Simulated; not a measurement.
`C[SiH](O)S` + CH₃OH → `CO[SiH](O)S` + CH₄  (ligand exchange at the Si–C bond)

Isolated molecules relaxed with PBE0-D4/def2-TZVP; ΔE leaves out vibrations. CBS: MP2 limit from def2 TZ/QZ plus the TZ coupled-cluster correction, frozen cores. This one scheme is used for every species. Each species was taken in one conformer, which may not be the lowest.

```tsv
species	CCSD(T)/CBS(def2) energy (Eh)
`C[SiH](O)S`	-803.78841
CH₃OH	-115.61712
`CO[SiH](O)S`	-878.98459
CH₄	-40.46206
```

Q: Work out ΔE.

A: ΔE = (-878.98459) + (-40.46206) − (-803.78841) − (-115.61712) = -0.04112 Eh = -108.0 kJ/mol.

Largest T1 diagnostic among the species: 0.011.

In def2-TZVPP, CCSD(T) changes the Hartree–Fock value by +10.4 kJ/mol (the triples alone add +0.7 kJ/mol) and MP2 changes it by +8.7 kJ/mol.

Wall times of runs on species here: CCSD(T)/def2-TZVPP single point (4 runs), 0.55 s to 3.3 min each. They ran on 2 to 4 threads of Arm Neoverse V1 or Arm Neoverse V2 (where recorded). Some shared hosts; development build.
